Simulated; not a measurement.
Ga(IMe)H3 (C₅H₁₁GaN₂). Total charge 0; singlet. Geometry PBE0-D4/def2-SVP.

Cartesian coordinates in Å:
```
C 0.162 0.118 0.148
C -1.117 2.206 -0.231
C -1.702 -0.064 -1.095
C -1.149 -1.302 -1.000
C 0.908 -2.232 0.092
Ga 1.771 0.792 1.285
N -0.883 0.785 -0.385
N -0.014 -1.165 -0.233
H -1.107 2.701 -1.212
H -2.086 2.380 0.257
H -0.314 2.617 0.394
H -2.603 0.274 -1.599
H -1.470 -2.257 -1.407
H 1.300 -2.068 1.105
H 0.381 -3.194 0.052
H 1.752 -2.243 -0.614
H 1.683 -0.146 2.572
H 1.479 2.335 1.535
H 3.008 0.464 0.336
```

HSE06 is defined as in plane-wave codes, on full-range PBE exchange. Another isomer (singlet) lies 2.30 eV lower at PBE0-D4/def2-TZVP; other spin states weren't run for this one.

Q: Estimate the orbital energies around the gap (eV) with HF/STO-3G, PBE-D4/def2-SVP, r2SCAN-D4/def2-TZVP, PBE0-D4/def2-TZVP, HSE06-D4/def2-TZVP.

A: 
```
orbital  HF/STO-3G  PBE-D4/def2-SVP  r2SCAN-D4/def2-TZVP  PBE0-D4/def2-TZVP  HSE06-D4/def2-TZVP
HOMO−13     -14.62           -12.50               -13.00             -14.31              -13.89
HOMO−12     -14.36           -11.96               -12.47             -13.70              -13.29
HOMO−11     -14.28           -11.62               -11.97             -13.19              -12.78
HOMO−10     -14.01           -11.43               -11.91             -13.13              -12.71
 HOMO−9     -10.55           -11.38               -11.81             -13.05              -12.63
 HOMO−8     -10.02           -10.30               -10.75             -11.96              -11.53
 HOMO−7      -8.82           -10.04               -10.47             -11.65              -11.24
 HOMO−6      -8.49            -9.90               -10.34             -11.52              -11.11
 HOMO−5      -8.10            -9.81               -10.24             -11.41              -10.99
 HOMO−4      -5.76            -7.49                -7.77              -8.79               -8.38
 HOMO−3      -5.70            -6.67                -7.04              -8.07               -7.66
 HOMO−2      -4.92            -6.61                -6.90              -7.80               -7.40
 HOMO−1      -4.69            -5.64                -6.05              -6.97               -6.57
   HOMO      -4.62            -5.47                -5.85              -6.73               -6.34
   LUMO       7.34            -1.02                -0.96              -0.16               -0.54
 LUMO+1       7.89            -0.87                -0.79              -0.04               -0.43
 LUMO+2      12.54             0.61                 0.91               0.99                0.62
 LUMO+3      13.86             1.05                 1.35               1.28                0.92
 LUMO+4      14.84             1.24                 1.40               1.55                1.18
 LUMO+5      15.30             1.58                 1.85               2.05                1.69
```

Timing: 5 timed runs behind this (inputs of 19 atoms) took 0.45 to 16 s of wall time each (median 13 s), on 4 threads of Arm Neoverse V1. Among them: PBE-D4/def2-SVP single point, 3.2 s; r2SCAN-D4/def2-TZVP single point, 13 s; PBE0-D4/def2-TZVP single point, 16 s. Launch command: `dft run in.yaml --threads 4 --pin off --events-out ev --progress --plain --max-ram 4787MiB`. The times give a sense of scale, and aren't a controlled comparison. The hosts were shared, so the times are rough. The program was a development build.
